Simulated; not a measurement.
`[CH3][Al]([CH3])[TeH]` + `C#CC` → `C#CC[TeH]` + `[CH3][AlH][CH3]`  (formal exchange of groups at a Te–Al bond)

Calculated with an electronic-structure code (gas phase, PBE0-D4/def2-TZVP geometries, no zero-point term in ΔE). CCSD(T)/CBS is the MP2 limit (def2-TZVPP, def2-QZVPP) plus CCSD(T) − MP2 in def2-TZVPP, frozen cores. This one scheme is used for every species. Elements past krypton have def2 core potentials. For Te outer-core shells are correlated without core-valence functions, which leaves a few kJ/mol of doubt a bond.

`[CH3][Al]([CH3])[TeH]`:

Z-matrix (Å, degrees):
```
C
Al 1 1.950
H 1 1.095 2 110.7
H 1 1.095 2 110.3 3 -117.9
H 1 1.092 2 113.0 3 121.4
C 2 1.951 1 123.5 3 52.8
Te 2 2.542 1 119.9 3 -127.4
H 6 1.092 2 113.1 1 177.7
H 6 1.095 2 110.6 1 56.5
H 6 1.095 2 110.5 1 -61.4
H 7 1.657 2 91.7 1 0.5
```

`C#CC`:

```xyz
7

C     0.029    1.700   -0.019
C     0.009    0.500   -0.005
C    -0.016   -0.949    0.010
H     0.048    2.764   -0.030
H     0.422   -1.336    0.933
H    -1.041   -1.321   -0.059
H     0.550   -1.357   -0.830
```

`C#CC[TeH]`:

Cartesian coordinates in Å:
```
C -0.796 -1.414 -1.430
C -0.498 -0.705 -0.507
C -0.113 0.160 0.574
Te 1.536 1.411 -0.084
H -1.070 -2.048 -2.239
H -0.928 0.820 0.868
H 0.231 -0.409 1.437
H 1.637 2.187 1.380
```

`[CH3][AlH][CH3]`:

```xyz
10

C     1.226   -0.890    0.829
Al    0.106   -0.292   -0.656
C    -1.269    1.073   -0.403
H     1.723   -0.043    1.314
H     1.996   -1.606    0.531
H     0.613   -1.365    1.603
H     0.291   -0.927   -2.108
H    -1.288    1.488    0.607
H    -1.134    1.902   -1.106
H    -2.263    0.660   -0.612
```

```csv
species,CCSD(T)/CBS(def2) energy (Eh)
`[CH3][Al]([CH3])[TeH]`,-590.11565
`C#CC`,-116.49627
`C#CC[TeH]`,-384.20943
`[CH3][AlH][CH3]`,-322.33576
```

(1) Work out ΔE.

Largest T1 diagnostic among the species: 0.011.

## Answers

(1) ΔE = (-384.20943) + (-322.33576) − (-590.11565) − (-116.49627) = 0.06673 Eh = +175.2 kJ/mol.

Leaving LDA and LC-ωPBE aside and taking each functional with its dispersion term where it has one, the values, not all of them listed here, spread over 23.5 kJ/mol, from B97M-V to r2SCAN0-D4. From BLYP to BHLYP (50 % exact exchange), in def2-TZVPP and without D4, ΔE moves by +12.9 kJ/mol.

Wall-clock times of runs on species here (7 to 11 atoms): LC-wPBE/def2-TZVPP single point (3 runs), 0.75 to 2.6 s each; PBE0-D4/def2-TZVPP single point (4 runs), 0.75 to 3 s each; B97M-V/def2-TZVPP single point (4 runs), 2.2 to 10 s each; PBE0-D4/def2-TZVP relaxation (4 runs), 4.9 to 29 s each; CCSD(T)/def2-TZVPP single point (4 runs), 7 s to 3 min each; PBE0-D4/def2-TZVP vibrational analysis (4 runs), 21 s to 2.5 min each. They ran on 2 to 4 threads of Arm Neoverse V1 or Arm Neoverse V2 (where recorded). Some hosts were shared, and the program was a development build.
